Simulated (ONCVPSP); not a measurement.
**Pseudopotential generation for copper (Cu): ONCV, PBE, fully relativistic.**

ONCVPSP 4.0.1 was run on this input:

```
# ATOM AND REFERENCE CONFIGURATION
# atsym  z   nc   nv     iexc    psfile
  Cu 29.00    3    5        4      upf
#
#   n    l    f
    1    0    2.00
    2    0    2.00
    2    1    6.00
    3    0    2.00
    3    1    6.00
    3    2   10.00
    4    0    0.75
    4    1    0.25
#
# PSEUDOPOTENTIAL AND OPTIMIZATION
# lmax
    2
#
#   l,   rc,      ep,       ncon, nbas, qcut
    0    1.30    0.00    4    8    9.50
    1    1.35    0.00    4    7   11.40
    2    1.60    0.00    4    9    7.90
#
# LOCAL POTENTIAL
# lloc, lpopt,  rc(5),   dvloc0
    4    5    1.10    0.00
#
# VANDERBILT-KLEINMAN-BYLANDER PROJECTORs
# l, nproj, debl
    0    2    0.60
    1    2    3.50
    2    2    2.60
#
# MODEL CORE CHARGE
# icmod, fcfact, rcfact
    0    0.00    0.00
#
# LOG DERIVATIVE ANALYSIS
# epsh1, epsh2, depsh
   -6.00    5.00    0.04
#
# OUTPUT GRID
# rlmax, drl
    6.00    0.01
#
# TEST CONFIGURATIONS
# ncnf
    4
# nvcnf
#   n    l    f
    5
    3    0    2.00
    3    1    6.00
    3    2   10.00
    4    0    1.00
    4    1    0.00
#
    5
    3    0    2.00
    3    1    6.00
    3    2   10.00
    4    0    0.00
    4    1    0.00
#
    5
    3    0    2.00
    3    1    6.00
    3    2    9.00
    4    0    0.00
    4    1    0.00
#
    5
    3    0    2.00
    3    1    6.00
    3    2    9.00
    4    0    2.00
    4    1    0.00
#
```

Command:

```bash
oncvpspr.x < Cu.dat > Cu.out
```

The program printed (shortened: citation, most of the input echo, consistency checks and plot data are left out):

```
ONCVPSP  (Optimized Norm-Conservinng Vanderbilt PSeudopotential)
relativistic version 4.0.1

#   n    l    f        energy (Ha)
    1    0    2.00    -3.2521366D+02
    2    0    2.00    -3.9052373D+01
    2    1    6.00    -3.3458774D+01    -3.4212010D+01
    3    0    2.00    -4.2361895D+00
    3    1    6.00    -2.6417259D+00    -2.7365088D+00
    3    2   10.00    -2.0327943D-01    -2.1321806D-01
    4    0    0.75    -1.8521077D-01
    4    1    0.25    -3.7124345D-02    -3.8479238D-02

Reference configufation results
  iterations    36
  all-electron total energy (Ha)   -1.65486541D+03

Begin loop to  construct optimized pseudo wave functions
and semi-local pseudopoentials for all angular momenta

Calculating optimized projector #   1

 for l=   0

    Fraction of norm inside rc  0.968862
    Optimizing pswf for qcut=   9.50 a_B^-1,  ecut=  45.14 Ha
    Residual kinetic energy error=  1.33D-06 Ha

    Energy error per electron        Cutoff
         Ha          eV             Ha
         0.01000     0.27211       12.31
         0.00100     0.02721       26.02
         0.00010     0.00272       34.65
         0.00001     0.00027       40.33

Calculating optimized projector #   2

 for l=   0

    Fraction of norm inside rc  0.043326
    Optimizing pswf for qcut=   9.50 a_B^-1,  ecut=  45.14 Ha
    Residual kinetic energy error=  1.98D-06 Ha

    Energy error per electron        Cutoff
         Ha          eV             Ha
         0.01000     0.27211        8.70
         0.00100     0.02721       17.94
         0.00010     0.00272       33.10
         0.00001     0.00027       40.56

Calculating optimized projector #   1

 for l=   1

    Fraction of norm inside rc  0.953006
    Optimizing pswf for qcut=  11.40 a_B^-1,  ecut=  64.94 Ha
    Residual kinetic energy error=  8.06D-08 Ha

    Energy error per electron        Cutoff
         Ha          eV             Ha
         0.01000     0.27211       33.68
         0.00100     0.02721       42.24
         0.00010     0.00272       49.50
         0.00001     0.00027       55.32

Calculating optimized projector #   2

 for l=   1

    Fraction of norm inside rc  0.009718
    Optimizing pswf for qcut=  11.40 a_B^-1,  ecut=  64.94 Ha
    Residual kinetic energy error=  5.40D-09 Ha

    Energy error per electron        Cutoff
         Ha          eV             Ha
         0.01000     0.27211       16.37
         0.00100     0.02721       27.68
         0.00010     0.00272       37.67
         0.00001     0.00027       45.97

Calculating optimized projector #   1

 for l=   1

    Fraction of norm inside rc  0.956835
    Optimizing pswf for qcut=  11.40 a_B^-1,  ecut=  64.94 Ha
    Residual kinetic energy error=  9.29D-08 Ha

    Energy error per electron        Cutoff
         Ha          eV             Ha
         0.01000     0.27211       34.17
         0.00100     0.02721       42.69
         0.00010     0.00272       49.93
         0.00001     0.00027       55.60

Calculating optimized projector #   2

 for l=   1

    Fraction of norm inside rc  0.010364
    Optimizing pswf for qcut=  11.40 a_B^-1,  ecut=  64.94 Ha
    Residual kinetic energy error=  6.48D-09 Ha

    Energy error per electron        Cutoff
         Ha          eV             Ha
         0.01000     0.27211       17.00
         0.00100     0.02721       28.37
         0.00010     0.00272       38.37
         0.00001     0.00027       46.66

   Wellstate for l =  2  n =  5 kap= -3
     eigenvalue =   2.3967
     asymptotic potential =   2.8967
     half-point radius =  3.2656

Calculating optimized projector #   1

 for l=   2

    Fraction of norm inside rc  0.843026
    Optimizing pswf for qcut=   7.89 a_B^-1,  ecut=  31.12 Ha
    Residual kinetic energy error=  1.09D-03 Ha

    Energy error per electron        Cutoff
         Ha          eV             Ha
         0.01000     0.27211       26.43
         0.00100     0.02721       31.68
         0.00010     0.00272      113.47
         0.00001     0.00027      161.57

Calculating optimized projector #   2

 for l=   2

    Fraction of norm inside rc  0.147881
    Optimizing pswf for qcut=   7.89 a_B^-1,  ecut=  31.12 Ha
    Residual kinetic energy error=  5.02D-03 Ha

    Energy error per electron        Cutoff
         Ha          eV             Ha
         0.01000     0.27211       29.15
         0.00100     0.02721       65.47
         0.00010     0.00272      145.17
         0.00001     0.00027      164.17

   Wellstate for l =  2  n =  5 kap=  2
     eigenvalue =   2.3868

Calculating optimized projector #   1

 for l=   2

    Fraction of norm inside rc  0.848120
    Optimizing pswf for qcut=   7.89 a_B^-1,  ecut=  31.12 Ha
    Residual kinetic energy error=  1.11D-03 Ha

    Energy error per electron        Cutoff
         Ha          eV             Ha
         0.01000     0.27211       26.48
         0.00100     0.02721       31.72
         0.00010     0.00272      113.44
         0.00001     0.00027      159.80

Calculating optimized projector #   2

 for l=   2

    Fraction of norm inside rc  0.148590
    Optimizing pswf for qcut=   7.89 a_B^-1,  ecut=  31.12 Ha
    Residual kinetic energy error=  5.10D-03 Ha

    Energy error per electron        Cutoff
         Ha          eV             Ha
         0.01000     0.27211       29.20
         0.00100     0.02721       66.21
         0.00010     0.00272      145.34
         0.00001     0.00027      164.76

Construct Vanderbilt / Kleinmman-Bylander projectors

B matrix Hermiticity error, ll=  0  kap= -1
   1   2    4.2437D-04

  Orthonormal projector coefficients -6.9891E+00  3.0991E+00

B matrix Hermiticity error, ll=  1  kap= -2
   1   2    1.2499D-04

  Orthonormal projector coefficients -2.5085E+00 -1.5373E-01

B matrix Hermiticity error, ll=  1  kap=  1
   1   2    1.3343D-04

  Orthonormal projector coefficients -2.7381E+00 -2.4247E-01

B matrix Hermiticity error, ll=  2  kap= -3
   1   2   -2.5183D-04

  Orthonormal projector coefficients -6.6562E+00 -3.1138E+00

B matrix Hermiticity error, ll=  2  kap=  2
   1   2   -2.5430D-04

  Orthonormal projector coefficients -6.6836E+00 -3.1335E+00

 Orthonormal scalar projector coefficients, l =  1
 -2.5845E+00 -1.8329E-01 -5.0653E-04 -2.8979E-06

 Orthonormal spin-orbit projector coefficients, l =  1
  1.7427E-01  4.0910E-02 -2.8777E-03 -1.3558E-04

 Orthonormal scalar projector coefficients, l =  2
 -6.6671E+00 -3.1217E+00 -1.0952E-06 -2.0020E-07

 Orthonormal spin-orbit projector coefficients, l =  2
  1.1441E-02  7.8426E-03 -3.9514E-04 -5.7202E-05

Pseudoatom total energy -184.656198

Diagnostic tests using Vanderbilt-Kleinman-Bylander pseudopotentials
  relativistic with J = L +/- 1/2 projectors

   l  kap   rcore       rmatch      e in        delta e    norm test   slope test

   0  -1   1.3049077   1.3445275  -4.2361895  -0.0000719   1.0011895   1.0011516
   0  -1   1.3049077   1.3445275  -0.1852108  -0.0000077   0.9998810   0.9999624

   1  -2   1.3525947   1.3936624  -2.6417259  -0.0000211   1.0002333   1.0002283
   1   1   1.3525947   1.3936624  -2.7365088  -0.0000144   1.0002407   1.0002265
   1  -2   1.3525947   1.3936624  -0.0371243   0.0000007   1.0000266   1.0000288
   1   1   1.3525947   1.3936624  -0.0384792   0.0000032   1.0000834   1.0000820

   2  -3   1.6088262   1.6576736  -0.2032794  -0.0000046   1.0001155   1.0001306
   2   2   1.6088262   1.6576736  -0.2132181  -0.0000012   1.0001247   1.0001129
   2  -3   1.6088262   1.6576736   2.3967206   0.0000446   1.0001346   1.0001346
   2   2   1.6088262   1.6576736   2.3945061   0.0000483   1.0001346   1.0001346

Diagnostic tests using Vanderbilt-Kleinman-Bylander pseudopotentials
  relativistic with scalar and spin-orbit non-local projectors

   l  kap   rcore       rmatch      e in        delta e    norm test   slope test

   0  -1   1.3049077   1.3445275  -4.2361895  -0.0000719   1.0011895   1.0011516
   0  -1   1.3049077   1.3445275  -0.1852108  -0.0000077   0.9998810   0.9999624

   1  -2   1.3525947   1.3936624  -2.6417259   0.0000103   1.0002437   1.0002463
   1   1   1.3525947   1.3936624  -2.7365088  -0.0000008   1.0002434   1.0002323
   1  -2   1.3525947   1.3936624  -0.0371243   0.0000008   1.0000306   1.0000296
   1   1   1.3525947   1.3936624  -0.0384792   0.0000032   1.0000833   1.0000820

   2  -3   1.6088262   1.6576736  -0.2032794  -0.0000046   1.0001155   1.0001306
   2   2   1.6088262   1.6576736  -0.2132181  -0.0000012   1.0001247   1.0001129
   2  -3   1.6088262   1.6576736   2.3967206   0.0000446   1.0001346   1.0001346
   2   2   1.6088262   1.6576736   2.3945061   0.0000483   1.0001346   1.0001346

Ghost test for J = L + 1/2

 Testing for bound ghosts
   n   l    E NL Schr. Eq   E Basis Diag.   E Cutoff

   1   0       -4.236261       -4.236261    155.37
   2   0       -0.185218       -0.048558    155.37

   2   1       -2.641747       -2.641744    122.56
   3   1       -0.037124        0.224178    122.56

   3   2       -0.203284       -0.201583    171.38

 Testing for highly-localized positive-energy ghosts
       l    <radius>/rc     E Basis Diag.   E Cutoff

Ghost test for J = L - 1/2

 Testing for bound ghosts
   n   l    E NL Schr. Eq   E Basis Diag.   E Cutoff

   1   0       -4.236261       -4.236261    155.37
   2   0       -0.185218       -0.048558    155.37

   2   1       -2.736523       -2.736520    122.56
   3   1       -0.038476        0.215601    122.56

   3   2       -0.213219       -0.211658    171.38

 Testing for highly-localized positive-energy ghosts
       l    <radius>/rc     E Basis Diag.   E Cutoff

Test configuration 0

   n   l kap    f        eae           eps        diff
   1   0  -1  2.0000 -325.21366089
   2   0  -1  2.0000  -39.05237317
   2   1  -2  4.0000  -33.45877374
   2   1   1  2.0000  -34.21201031
   3   0  -1  2.0000   -4.23618955   -4.23626147   -7.19E-05
   3   1  -2  4.0000   -2.64172587   -2.64174698   -2.11E-05
   3   1   1  2.0000   -2.73650877   -2.73652317   -1.44E-05
   3   2  -3  6.0000   -0.20327943   -0.20328399   -4.57E-06
   3   2   2  4.0000   -0.21321806   -0.21321930   -1.24E-06
   4   0  -1  0.7500   -0.18521077   -0.18521843   -7.66E-06
   4   1  -2  0.1667   -0.03712435   -0.03712367    6.77E-07
   4   1   1  0.0833   -0.03847924   -0.03847606    3.18E-06

    Total energies and differences
      AE_ref= -1.65486541E+03  AE_tst= -1.65486541E+03  dif=  0.00E+00
      PS_ref= -1.84656198E+02  PS_tst= -1.84656198E+02  dif= -2.34E-11
      PSP excitation error=  2.34E-11

Test configuration 1

   n   l kap    f        eae           eps        diff
   1   0  -1  2.0000 -325.19160415
   2   0  -1  2.0000  -39.03178581
   2   1  -2  4.0000  -33.43807701
   2   1   1  2.0000  -34.19129961
   3   0  -1  2.0000   -4.21414598   -4.21415774   -1.18E-05
   3   1  -2  4.0000   -2.61949127   -2.61955558   -6.43E-05
   3   1   1  2.0000   -2.71432327   -2.71435596   -3.27E-05
   3   2  -3  6.0000   -0.18126036   -0.18110322    1.57E-04
   3   2   2  4.0000   -0.19118204   -0.19101281    1.69E-04
   4   0  -1  1.0000   -0.16941213   -0.16951900   -1.07E-04
   4   1  -2  0.0000   -0.02520195   -0.02520195    0.00E+00
   4   1   1  0.0000   -0.02648038   -0.02648038    0.00E+00

    Total energies and differences
      AE_ref= -1.65486541E+03  AE_tst= -1.65490175E+03  dif= -3.63E-02
      PS_ref= -1.84656198E+02  PS_tst= -1.84692537E+02  dif= -3.63E-02
      PSP excitation error= -6.11E-06

Test configuration 2

   n   l kap    f        eae           eps        diff
   1   0  -1  2.0000 -325.50908220
   2   0  -1  2.0000  -39.33946007
   2   1  -2  4.0000  -33.74655174
   2   1   1  2.0000  -34.49987238
   3   0  -1  2.0000   -4.53081605   -4.53137164   -5.56E-04
   3   1  -2  4.0000   -2.93744643   -2.93735951    8.69E-05
   3   1   1  2.0000   -3.03195818   -3.03199419   -3.60E-05
   3   2  -3  6.0000   -0.49794900   -0.49898560   -1.04E-03
   3   2   2  4.0000   -0.50798003   -0.50905989   -1.08E-03
   4   0  -1  0.0000   -0.43700004   -0.43700004    0.00E+00
   4   1  -2  0.0000   -0.23959174   -0.23959174    0.00E+00
   4   1   1  0.0000   -0.24290680   -0.24290680    0.00E+00

    Total energies and differences
      AE_ref= -1.65486541E+03  AE_tst= -1.65460222E+03  dif=  2.63E-01
      PS_ref= -1.84656198E+02  PS_tst= -1.84393332E+02  dif=  2.63E-01
      PSP excitation error=  3.23E-04

Test configuration 3

psatom_r: WARNING lschvkbb convergence error n,l,kap,iter=   3   1  -2

ea(ii),et,emin,emax -3.712367E-02 -4.083603E-02 -4.083603E-02 -4.083603E-02
run_config_r: WARNING for fully non-local PS atom,
 WARNING no output for configuration 4

Test configuration 4

   n   l kap    f        eae           eps        diff
   1   0  -1  2.0000 -325.38248732
   2   0  -1  2.0000  -39.24425191
   2   1  -2  4.0000  -33.64849252
   2   1   1  2.0000  -34.40146958
   3   0  -1  2.0000   -4.40860755   -4.40240995    6.20E-03
   3   1  -2  4.0000   -2.80880265   -2.80470350    4.10E-03
   3   1   1  2.0000   -2.90473523   -2.90022952    4.51E-03
   3   2  -3  5.4000   -0.34548468   -0.33813442    7.35E-03
   3   2   2  3.6000   -0.35628034   -0.34877382    7.51E-03
   4   0  -1  2.0000   -0.21358176   -0.21475405   -1.17E-03
   4   1  -2  0.0000   -0.04238500   -0.04238500    0.00E+00
   4   1   1  0.0000   -0.04441945   -0.04441945    0.00E+00

    Total energies and differences
      AE_ref= -1.65486541E+03  AE_tst= -1.65482926E+03  dif=  3.62E-02
      PS_ref= -1.84656198E+02  PS_tst= -1.84623715E+02  dif=  3.25E-02
      PSP excitation error=  3.67E-03
```

The run took about 4.8 s on one core of a shared server CPU.
